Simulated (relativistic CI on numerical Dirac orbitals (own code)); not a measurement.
**Inner-shell lines of Tm⁵⁴⁺**

Calculated at this level of theory: Dirac-Coulomb-Breit CI, KLI orbitals optimised for each configuration, a model potential for QED, unscaled Slater integrals (own radial code, finite nucleus).

Configurations in the expansion (outside the closed core 1s2 2s2): 2p6 3s2 3p3, 2p5 3s2 3p3 3d, 2p5 3s2 3p3 4s, 2p5 3s2 3p3 4d, 2p6 3s 3p4, 2p5 3s 3p4 4s. Levels of other configurations are missing.

The table holds the strongest lines. The upper levels have an inner-shell vacancy. Auger decay, open to those above the ionisation limit, is not computed, and radiative decays to configurations outside the model are missing too. Absolute energies can be off by a few tenths of a per cent, so close lines can change order. LS names give the leading component, which can be well under half, for lower levels too. Brackets number the levels in order of energy.

```csv
λ (Å),Upper,Lower,A (s⁻¹),gA (s⁻¹)
1.6223,2p5 3s2 3p3 3d 2D_5/2 [35],2p6 3s2 3p3 2P°_3/2 [1],4.00e+14,2.40e+15
1.62166,2p5 3s2 3p3 3d 2D_5/2 [90],2p6 3s2 3p3 4S°_3/2 [2],5.37e+14,3.22e+15
1.61936,2p5 3s2 3p3 3d 2D_5/2 [139],2p6 3s2 3p3 2P°_3/2 [8],1.32e+15,7.91e+15
1.61873,2p5 3s2 3p3 3d 2D_5/2 [37],2p6 3s2 3p3 2P°_3/2 [1],1.27e+15,7.59e+15
1.61863,2p5 3s2 3p3 3d 2F_7/2 [106],2p6 3s2 3p3 2D°_5/2 [3],9.11e+14,7.29e+15
1.6183,2p5 3s2 3p3 3d 2P_3/2 [38],2p6 3s2 3p3 2P°_3/2 [1],1.75e+15,6.99e+15
1.61792,2p5 3s2 3p3 3d 2P_1/2 [112],2p6 3s2 3p3 2P°_1/2 [4],1.90e+15,3.80e+15
1.61781,2p5 3s2 3p3 3d 4P_5/2 [103],2p6 3s2 3p3 4S°_3/2 [2],7.43e+14,4.46e+15
1.61777,2p5 3s2 3p3 3d 2D_3/2 [113],2p6 3s2 3p3 2P°_1/2 [4],1.72e+15,6.89e+15
1.6173,2p5 3s2 3p3 3d 2D_5/2 [109],2p6 3s2 3p3 2D°_5/2 [3],3.96e+14,2.38e+15
1.61725,2p5 3s2 3p3 3d 4P_1/2 [39],2p6 3s2 3p3 2P°_3/2 [1],1.74e+15,3.49e+15
1.61672,2p5 3s2 3p3 3d 2D_5/2 [110],2p6 3s2 3p3 2D°_5/2 [3],1.30e+15,7.77e+15
1.61647,2p5 3s2 3p3 3d 4P_3/2 [104],2p6 3s2 3p3 4S°_3/2 [2],1.40e+15,5.60e+15
1.61644,2p5 3s2 3p3 3d 2P_3/2 [141],2p6 3s2 3p3 2P°_3/2 [8],1.91e+15,7.65e+15
1.61628,2p5 3s2 3p3 3d 2P_3/2 [111],2p6 3s2 3p3 2D°_5/2 [3],1.70e+15,6.78e+15
1.61584,2p5 3s2 3p3 3d 4P_1/2 [107],2p6 3s2 3p3 4S°_3/2 [2],1.64e+15,3.29e+15
1.61453,2p5 3s2 3p3 3d 2P_1/2 [143],2p6 3s2 3p3 2P°_3/2 [8],1.45e+15,2.90e+15
1.6141,2p5 3s2 3p3 3d 2D_5/2 [144],2p6 3s2 3p3 2P°_3/2 [8],5.86e+14,3.51e+15
1.61376,2p5 3s2 3p3 3d 2F_7/2 [115],2p6 3s2 3p3 2D°_5/2 [3],5.02e+14,4.02e+15
1.44651,2p5 3s2 3p3 3d 2F_7/2 [169],2p6 3s2 3p3 2D°_5/2 [3],8.48e+14,6.78e+15
1.44642,2p5 3s2 3p3 3d 4P_3/2 [167],2p6 3s2 3p3 4S°_3/2 [2],9.05e+14,3.62e+15
1.44581,2p5 3s2 3p3 3d 2D_3/2 [149],2p6 3s2 3p3 2P°_3/2 [1],1.12e+15,4.48e+15
1.44552,2p5 3s2 3p3 3d 2F_5/2 [168],2p6 3s2 3p3 4S°_3/2 [2],5.13e+14,3.08e+15
1.44534,2p5 3s2 3p3 3d 2D_5/2 [150],2p6 3s2 3p3 2P°_3/2 [1],1.13e+15,6.78e+15
1.44531,2p5 3s2 3p3 3d 4P_1/2 [206],2p6 3s2 3p3 2P°_3/2 [8],1.10e+15,2.21e+15
1.44485,2p5 3s2 3p3 3d 4P_1/2 [151],2p6 3s2 3p3 2P°_3/2 [1],1.19e+15,2.37e+15
1.44335,2p5 3s2 3p3 3d 2D_5/2 [207],2p6 3s2 3p3 2P°_3/2 [8],1.14e+15,6.85e+15
1.44328,2p5 3s2 3p3 3d 2P_3/2 [208],2p6 3s2 3p3 2P°_3/2 [8],1.10e+15,4.38e+15
1.44239,2p5 3s2 3p3 3d 4D_5/2 [178],2p6 3s2 3p3 2D°_5/2 [3],3.39e+14,2.04e+15
1.44185,2p5 3s2 3p3 3d 2F_7/2 [180],2p6 3s2 3p3 2D°_5/2 [3],2.94e+14,2.35e+15
1.44167,2p5 3s2 3p3 3d 4D_5/2 [173],2p6 3s2 3p3 4S°_3/2 [2],3.51e+14,2.10e+15
1.25792,2p5 3s2 3p3 4d 2F_7/2 [344],2p6 3s2 3p3 2D°_5/2 [3],3.20e+14,2.56e+15
1.25382,2p5 3s2 3p3 4d 2D_5/2 [423],2p6 3s2 3p3 2P°_3/2 [8],3.44e+14,2.07e+15
1.25251,2p5 3s2 3p3 4d 2F_7/2 [370],2p6 3s2 3p3 2D°_5/2 [3],2.58e+14,2.07e+15
1.14413,2p5 3s2 3p3 4d 2D_5/2 [447],2p6 3s2 3p3 2P°_3/2 [1],3.87e+14,2.32e+15
```

Cost: the calculation behind this took 0.7 s of wall time on one thread (processor not recorded).
